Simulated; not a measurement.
Reaction (formal exchange of groups at the Si–Se bond): `C[SiH](N)[SeH]` + `N[SiH2]F` → `C[Si@H](N)[Si@@H](N)F` + H₂Se

Isolated molecules relaxed with PBE0-D4/def2-TZVP; ΔE leaves out vibrations. CCSD(T)/CBS adds triple-zeta CCSD(T) − MP2 to the extrapolated MP2 energy (def2 sets, frozen cores). DFT in def2-TZVPP. For Se outer-core shells are correlated without core-valence functions, which leaves a few kJ/mol of doubt a bond. Scalar relativity is left out up to krypton. Each species was taken in one conformer, which may not be the lowest.

```json
{"level": "PBE0", "ΔE (kJ/mol)": "81.8"}
{"level": "MP2/CBS(def2)", "ΔE (kJ/mol)": "101.1"}
```

(1) What does CCSD(T)/CBS give? (Best estimate.)

Largest T1 diagnostic among the species: 0.011.

Answers

(1) Computed: +89.8 kJ/mol. The listed levels differ from it by -8.0, 11.3 kJ/mol.

In def2-TZVPP, CCSD(T) changes the Hartree–Fock value by −14.4 kJ/mol (the triples alone add −1.5 kJ/mol) and MP2 changes it by −3.0 kJ/mol. The D4 term adds −4.3 kJ/mol with B3LYP and −3.0 kJ/mol with PBE0; it sums over pairs of atoms, weighted by their polarisabilities, and B3LYP, whose exchange is more repulsive, gets the larger term.

B3LYP here is the variant with VWN-RPA as its local correlation; programs differ in this.

CCSD(T)/CBS has its own doubt, a few kJ/mol and more with outer-core shells, so smaller differences from it don't rank the levels.

Wall-clock times of runs on species here (3 to 15 atoms): PBE0-D4/def2-TZVPP single point (4 runs), 0.56 to 3.1 s each on 2 to 4 threads, plus one NVIDIA H100 GPU for one of the runs; PBE0-D4/def2-TZVP vibrational analysis (2 runs), 4.5 to 43 s each on 2 threads. They ran on AMD EPYC 7R13 or Arm Neoverse V2 (where recorded). Some hosts and some GPUs were shared with other jobs. The program was a development build.
